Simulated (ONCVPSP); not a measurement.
## Cutoff test, plutonium (Pu), ONCV

| Quantity | Value |
| --- | --- |
| Element | plutonium |
| Generator | ONCVPSP 4.0.1 |
| Type | optimised norm-conserving Vanderbilt (ONCV) |
| Functional | Wu-Cohen |
| Relativity | fully relativistic |
| Frozen core | [Xe] 4f14 5d10 |
| Valence charge | 16 |
| Reference configuration | 5f6 6s2 6p6 7s2 |
| Partial waves | 6s+7s: rc 2.65 bohr, ncon 3, nbas 6, qcut 5.4 1/bohr, 2 projectors; 6p: rc 2.20 bohr, ncon 4, nbas 7, qcut 7.1 1/bohr, 3 projectors, debl 2.4 Ha; d scattering state at 0.32 Ha: rc 2.80 bohr, ncon 4, nbas 9, qcut 3.9 1/bohr, 2 projectors, debl 1.2 Ha; 5f: rc 1.65 bohr, ncon 3, nbas 8, qcut 8.8 1/bohr, 1 projector |
| Local potential | polynomial inside 1.45 bohr (lpopt 2, dvloc0 2 Ha) |
| Core correction | Teter function, fcfact 2.5, rcfact 1.65 |

Open shells are filled in proportion to 2j + 1.

In the d channel the program set the typed energies aside and used 0.050, 1.250 Ha (j = l + 1/2; the other j can differ).

Problem. For each optimised wave give the share of its norm inside rc, the residual kinetic energy above qcut (Ha) and the cutoffs (Ha) for errors of 10, 1, 0.1 and 0.01 mHa per electron.

Solution.

| wave | norm inside rc | residual KE | 10 mHa | 1 mHa | 0.1 mHa | 0.01 mHa |
| --- | --- | --- | --- | --- | --- | --- |
| 6s | 0.987 | 8.4e-08 | 4.6 | 8.0 | 10.1 | 11.6 |
| 7s | 0.132 | 6.3e-08 | 2.5 | 7.5 | 10.0 | 11.6 |
| 6p j=3/2 | 0.742 | 8.0e-08 | 10.6 | 14.5 | 17.6 | 20.1 |
| p projector 2 j=3/2 | 0.116 | 2.1e-07 | 11.7 | 15.9 | 19.1 | 21.6 |
| p projector 3 j=3/2 | 0.138 | 2.6e-06 | 14.3 | 18.8 | 21.6 | 23.7 |
| 6p j=1/2 | 0.872 | 1.2e-07 | 10.2 | 14.7 | 18.1 | 20.5 |
| p projector 2 j=1/2 | 0.147 | 7.2e-07 | 11.4 | 16.4 | 19.9 | 22.4 |
| p projector 3 j=1/2 | 0.160 | 8.8e-06 | 14.9 | 19.7 | 22.6 | 25.8 |
| d projector 1 j=5/2 | 0.059 | 2.6e-07 | 2.1 | 3.6 | 5.0 | 6.2 |
| d projector 2 j=5/2 | 0.150 | 3.0e-05 | 4.3 | 5.7 | 7.2 | 14.5 |
| d projector 1 j=3/2 | 0.423 | 5.2e-06 | 3.6 | 5.1 | 6.4 | 7.4 |
| d projector 2 j=3/2 | 0.152 | 5.1e-05 | 4.6 | 6.2 | 7.3 | 11.8 |
| 5f j=7/2 | 0.694 | 7.7e-05 | 29.1 | 33.8 | 39.0 | 131.7 |
| 5f j=5/2 | 0.726 | 8.3e-05 | 29.4 | 34.1 | 39.3 | 119.9 |

The occupied waves need 34 Ha and 39 Ha for 1 and 0.1 mHa. 3 of 4 tests not solved or not reliable.

Cost: the ONCVPSP run behind this took 7.5 s (wall time) on one thread (processor not recorded).
